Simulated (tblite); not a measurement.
Compound: C5H11B2F2P.
Bonds: F1–B2, B2–F3, B2–C4, C4–B5, B5–P6, B5–C7, C7–C8, C8–C9, C9–C10, C7–C10. Hydrogens: H11, H12 on C4; H13, H14 on P6; H15 on C7; H16, H17 on C8; H18, H19 on C9; H20, H21 on C10.

Computed with GFN2-xTB (tblite), gas phase: L-BFGS steps from a force-field or distance-geometry start until the largest atomic force falls under 0.01 eV/Å.

Step 72: E = -838.9476 eV
```
atom  x, y, z in Å  |  force x, y, z in eV/Å
F1      3.7254    0.5314    0.7274   -0.004   0.040   0.058
B2      2.7900    1.1203    0.0020    0.107   0.012  -0.066
F3      2.5705    2.3773    0.3417   -0.026  -0.081  -0.037
C4      1.9981    0.3438   -1.1071   -0.039  -0.046   0.024
B5      0.7888   -0.3819   -0.3592   -0.028   0.061   0.032
P6      1.0906   -2.0466    0.4783    0.006   0.027  -0.033
C7     -0.6518    0.2521   -0.4152   -0.002  -0.002  -0.009
C8     -1.8545   -0.6852   -0.7093    0.014   0.017  -0.042
C9     -2.6721    0.0320    0.3710   -0.018  -0.043  -0.032
C10    -1.3796    0.6662    0.8950   -0.018   0.023  -0.011
H11     2.6542   -0.4075   -1.5508    0.022   0.041   0.019
H12     1.6538    1.0207   -1.8887   -0.020  -0.035   0.052
H13     2.3764   -1.8170    0.9354   -0.065  -0.003   0.036
H14     0.4581   -1.7997    1.6845    0.034  -0.016  -0.038
H15    -0.6905    1.1063   -1.0986   -0.015  -0.043   0.005
H16    -2.2298   -0.6269   -1.7286   -0.069  -0.045   0.009
H17    -1.6492   -1.7295   -0.4645    0.034   0.085   0.015
H18    -3.2145   -0.6003    1.0697    0.005  -0.043   0.012
H19    -3.3649    0.7607   -0.0455    0.022   0.028   0.003
H20    -1.4055    1.7370    1.0770    0.002   0.038   0.059
H21    -1.0022    0.1636    1.7850    0.058  -0.014  -0.058
```

Step 73: E = -838.9501 eV
```
atom  x, y, z in Å  |  force x, y, z in eV/Å
F1      3.7325    0.5396    0.7288   -0.016   0.039   0.044
B2      2.7948    1.1216    0.0006    0.082  -0.004  -0.082
F3      2.5728    2.3801    0.3309   -0.021  -0.061  -0.024
C4      1.9997    0.3405   -1.1044   -0.020  -0.032   0.022
B5      0.7862   -0.3815   -0.3622   -0.010   0.046   0.065
P6      1.0937   -2.0480    0.4696   -0.010   0.032  -0.004
C7     -0.6527    0.2533   -0.4157   -0.006   0.020   0.016
C8     -1.8537   -0.6848   -0.7087    0.002   0.028  -0.027
C9     -2.6712    0.0315    0.3722   -0.014  -0.029  -0.020
C10    -1.3784    0.6667    0.8970   -0.040   0.008  -0.007
H11     2.6545   -0.4145   -1.5435    0.023   0.046   0.009
H12     1.6570    1.0152   -1.8887   -0.005  -0.031   0.050
H13     2.3685   -1.7958    0.9446   -0.054  -0.022   0.039
H14     0.4419   -1.8188    1.6705    0.042  -0.014  -0.060
H15    -0.6943    1.1081   -1.0971   -0.007  -0.031  -0.008
H16    -2.2294   -0.6264   -1.7273   -0.077  -0.048  -0.003
H17    -1.6472   -1.7283   -0.4637    0.035   0.070   0.014
H18    -3.2125   -0.6018    1.0716    0.002  -0.029  -0.001
H19    -3.3632    0.7611   -0.0451    0.022   0.014   0.016
H20    -1.4066    1.7377    1.0836    0.013   0.004   0.038
H21    -1.0013    0.1616    1.7865    0.059  -0.004  -0.078
```

Step 74: E = -838.9530 eV
```
atom  x, y, z in Å  |  force x, y, z in eV/Å
F1      3.7439    0.5503    0.7301   -0.018   0.030   0.022
B2      2.8044    1.1229   -0.0028    0.021  -0.023  -0.073
F3      2.5748    2.3814    0.3193   -0.007  -0.016  -0.008
C4      2.0013    0.3369   -1.0995    0.014  -0.008   0.018
B5      0.7833   -0.3797   -0.3632    0.016   0.013   0.094
P6      1.0949   -2.0502    0.4591   -0.029   0.025   0.012
C7     -0.6542    0.2548   -0.4155   -0.011   0.052   0.035
C8     -1.8533   -0.6841   -0.7084   -0.009   0.034  -0.001
C9     -2.6713    0.0303    0.3730   -0.005   0.000   0.002
C10    -1.3790    0.6689    0.8984   -0.049  -0.015  -0.005
H11     2.6560   -0.4197   -1.5352    0.017   0.027  -0.011
H12     1.6583    1.0096   -1.8851    0.012  -0.016   0.033
H13     2.3570   -1.7794    0.9529   -0.015  -0.035   0.038
H14     0.4294   -1.8385    1.6550    0.023  -0.011  -0.056
H15    -0.6980    1.1086   -1.0958    0.000   0.007  -0.037
H16    -2.2305   -0.6282   -1.7261   -0.075  -0.045  -0.014
H17    -1.6437   -1.7254   -0.4613    0.035   0.030   0.014
H18    -3.2104   -0.6047    1.0733   -0.001  -0.007  -0.019
H19    -3.3618    0.7609   -0.0453    0.010  -0.003   0.030
H20    -1.4099    1.7403    1.0901    0.020  -0.043   0.008
H21    -1.0000    0.1619    1.7866    0.053   0.003  -0.083
```

Question: Estimate the geometry and energy of step 75. (The exact step hangs on the optimiser's Hessian estimate; all steps are aligned on step 74, rigid shifts and turns removed.)

Answer: E = -838.9547 eV, largest force 0.093 eV/Å
```
atom  x, y, z in Å  |  force x, y, z in eV/Å
F1      3.7532    0.5587    0.7280   -0.011   0.020   0.007
B2      2.8122    1.1253   -0.0074   -0.018  -0.030  -0.035
F3      2.5768    2.3827    0.3127    0.000   0.019  -0.005
C4      2.0023    0.3356   -1.0956    0.034   0.006   0.011
B5      0.7822   -0.3771   -0.3601    0.023  -0.004   0.090
P6      1.0947   -2.0520    0.4515   -0.027   0.021   0.038
C7     -0.6554    0.2567   -0.4142   -0.011   0.060   0.024
C8     -1.8531   -0.6831   -0.7082   -0.008   0.027   0.013
C9     -2.6720    0.0292    0.3733   -0.001   0.016   0.011
C10    -1.3813    0.6713    0.8989   -0.033  -0.025  -0.007
H11     2.6570   -0.4213   -1.5299    0.009   0.008  -0.025
H12     1.6582    1.0067   -1.8815    0.016  -0.006   0.016
H13     2.3498   -1.7771    0.9602   -0.001  -0.038   0.025
H14     0.4224   -1.8544    1.6456    0.004  -0.011  -0.053
H15    -0.6995    1.1088   -1.0955    0.005   0.034  -0.050
H16    -2.2320   -0.6310   -1.7258   -0.063  -0.036  -0.006
H17    -1.6404   -1.7224   -0.4585    0.032   0.000   0.010
H18    -3.2097   -0.6070    1.0739   -0.004   0.002  -0.026
H19    -3.3615    0.7601   -0.0453   -0.010  -0.004   0.031
H20    -1.4135    1.7428    1.0921    0.016  -0.058  -0.004
H21    -0.9993    0.1645    1.7853    0.048  -0.001  -0.066
```

The energy changes by -0.0018 eV. The first-order estimate −F·Δx gives -0.0024 eV and the mean of the old and new forces, exact on a quadratic surface, -0.0018 eV. The step makes an angle of 72° with the force vector and moves no atom by more than 0.020 Å.

What follows is the cost of the whole relaxation. Hardware: one thread of an Intel Xeon at 2.50 GHz, no GPU, shared host with 64 logical CPUs at a one-minute load of 62. Cost: 5.0 s.
